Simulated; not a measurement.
C₄H₁₀O, triplet, at the geometry of the source list (a higher spin typed on purpose: for a closed-shell molecule this is an excited state). Base run: the program with CCSD(T)/def2-SVP.

The program was given this input:
Input:
```yaml
crystal:
  periodic: [false, false, false]
  atoms:
    - {symbol: C, position_ang: [-0.18130000, -1.37170000, -0.41920000]}
    - {symbol: C, position_ang: [-0.10280000, 0.01340000, 0.23370000]}
    - {symbol: C, position_ang: [-0.60290000, 1.08240000, -0.74510000]}
    - {symbol: C, position_ang: [1.33050000, 0.31720000, 0.66730000]}
    - {symbol: O, position_ang: [-0.88430000, 0.03680000, 1.42120000]}
    - {symbol: H, position_ang: [0.45550000, -1.41280000, -1.29840000]}
    - {symbol: H, position_ang: [0.14380000, -2.13220000, 0.28630000]}
    - {symbol: H, position_ang: [-1.20370000, -1.59450000, -0.72170000]}
    - {symbol: H, position_ang: [-0.57640000, 2.06000000, -0.27040000]}
    - {symbol: H, position_ang: [0.02290000, 1.10570000, -1.63280000]}
    - {symbol: H, position_ang: [-1.62760000, 0.87300000, -1.04940000]}
    - {symbol: H, position_ang: [1.99610000, 0.31760000, -0.19060000]}
    - {symbol: H, position_ang: [1.66290000, -0.43240000, 1.37960000]}
    - {symbol: H, position_ang: [1.36720000, 1.28890000, 1.15100000]}
    - {symbol: H, position_ang: [-1.79980000, -0.15130000, 1.18840000]}
basis:
  gaussian:
    orbitals: def2-SVP
magnetization: {spin_polarized: true, initial_magnetization: 2}
correlation: {method: ccsd_t}
```

Task: The base was run again with changes. Order these runs by total energy, lowest first: method = mp2 | method = bccd | method = rpa.

Result: method = rpa (ΔE vs base (mEh) -55.207), method = bccd (ΔE vs base (mEh) 25.784), method = mp2 (ΔE vs base (mEh) 97.495)
